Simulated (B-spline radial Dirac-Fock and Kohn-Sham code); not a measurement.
# Scattering functions of Rh

System: the free rhodium atom, configuration [Kr] 4d8 5p1 (an excited configuration).

Model: configuration-average Dirac-Fock orbitals. Program: a radial finite-basis atomic code. f₀ is the Fourier transform of the spherical electron density, S the Waller-Hartree incoherent function, and s = sin θ/λ. The electron scattering factor follows from the Mott-Bethe formula f_e = 0.023934 Å⁻¹·(Z − f₀)/s².

```
s (Å⁻¹)      f₀       S  f_e (Å)
      0  45.000   0.000        –
   0.05  43.869   1.474   10.831
    0.1  41.604   3.627    8.127
   0.15  38.978   5.874    6.406
    0.2  36.148   7.984    5.297
   0.25  33.336   9.872    4.467
    0.3  30.720  11.611    3.797
   0.35  28.390  13.266    3.245
    0.4  26.368  14.857    2.787
   0.45  24.637  16.377    2.407
    0.5  23.162  17.810    2.091
    0.6  20.798  20.362    1.609
    0.7  18.938  22.477    1.273
    0.8  17.337  24.223    1.035
    0.9  15.859  25.708    0.861
      1  14.453  27.021    0.731
    1.1  13.120  28.215    0.631
    1.2  11.878  29.315    0.551
    1.4   9.753  31.277    0.430
    1.6   8.157  32.952    0.344
    1.8   7.036  34.375    0.280
      2   6.268  35.582    0.232
    2.5   5.144  37.887    0.153
      3   4.355  39.515    0.108
    3.5   3.618  40.705    0.081
      4   2.958  41.577    0.063
      5   2.018  42.677    0.041
      6   1.520  43.299    0.029
```

f₀ starts at the number of electrons, 45, and has fallen to half at s ≈ 0.53 Å⁻¹. The sum of ⟨r²⟩ over the electrons is 71.80 bohr². It fixes the forward electron scattering factor, f_e(0) = (a₀/3)Σ⟨r²⟩ = 12.664 Å.

Values without a named source are computed, but for edge energies of neutral atoms, which are taken from tables.
